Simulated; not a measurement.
Results of a calculation; reference values are marked as such.
Species: the iodine ion I4+. Configuration: [Kr] 4d10 5s2 5p0.5 5d0.5 (fractional occupations, a model configuration). Code: a radial shooting solver on a logarithmic mesh with Libxc functionals. Model: scalar-relativistic Kohn-Sham, r2SCAN, spin-polarised, spherical densities, finite nucleus; open shells are filled with parallel spins first (spin-orbit coupling, left out, can overturn this in heavy ions); meta-GGA in the generalised Kohn-Sham scheme; Fermi nuclear charge, rms radius 4.75 fm.

Normalised radial functions P(r) = r R(r), r in bohr:

r	4p down	5p up	5d up
0.001463	0.0024	0.0009	0.0000
0.002254	0.0052	0.0020	0.0000
0.003472	0.0111	0.0042	0.0000
0.00539	0.0238	0.0091	0.0001
0.008303	0.0495	0.0189	0.0004
0.01279	0.0994	0.0381	0.0013
0.0197	0.1879	0.0719	0.0041
0.03035	0.3199	0.1224	0.0122
0.04674	0.4544	0.1735	0.0334
0.072	0.4511	0.1710	0.0797
0.1118	0.0979	0.0335	0.1559
0.1722	-0.5157	-0.2002	0.2142
0.2652	-0.6639	-0.2391	0.1413
0.4086	0.2513	0.1366	-0.1211
0.6293	1.2389	0.4214	-0.3456
0.9694	1.0104	-0.0368	-0.1644
1.493	0.3054	-0.7177	0.3627
2.318	0.0288	-0.7125	0.7045
3.571	0.0007	-0.2331	0.4660
5.501	0.0000	-0.0191	0.1012
8.473	0.0000	-0.0002	0.0045

4p down: eigenvalue -177.11 eV, 2 radial nodes at r = 0.120, 0.374 bohr, <r> = 0.791 bohr, 90 % of the charge inside 1.15 bohr. 5p up: eigenvalue -45.859 eV, 3 radial nodes at r = 0.119, 0.361, 0.949 bohr, <r> = 2.03 bohr, 90 % of the charge inside 2.91 bohr. 5d up: eigenvalue -28.357 eV, 2 radial nodes at r = 0.344, 1.13 bohr, <r> = 2.65 bohr, 90 % of the charge inside 3.84 bohr.

Time and hardware: the run behind this took 0.2 s of wall time on one thread (processor not recorded).
